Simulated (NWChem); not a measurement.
```
                     SMILES   formula       geometry optimised at
-  ------------------------  --------  --------------------------
A        [S]=[Zr]([Cl])[Cl]    ZrSCl2         PBE-D3(BJ)/def2-SVP
B              [NH2][Mg][F]    MgNH2F  B3LYP/6-31G* (spherical d)
C  [OH][Sn]([OH])([OH])[SH]   SnH4SO3               PBE0/def2-SVP
D         [CH]([InH][Cl])=C  C2H4ClIn               PBE0/def2-SVP
```

Rank by dipole moment, lowest first, as NWChem gives it at PBE0/def2-SVP; def2 core potentials past Kr. Flexible species stand in one conformer each, which need not be the lowest.

C (0.86 D), B (2.33 D), D (3.12 D), A (4.45 D)
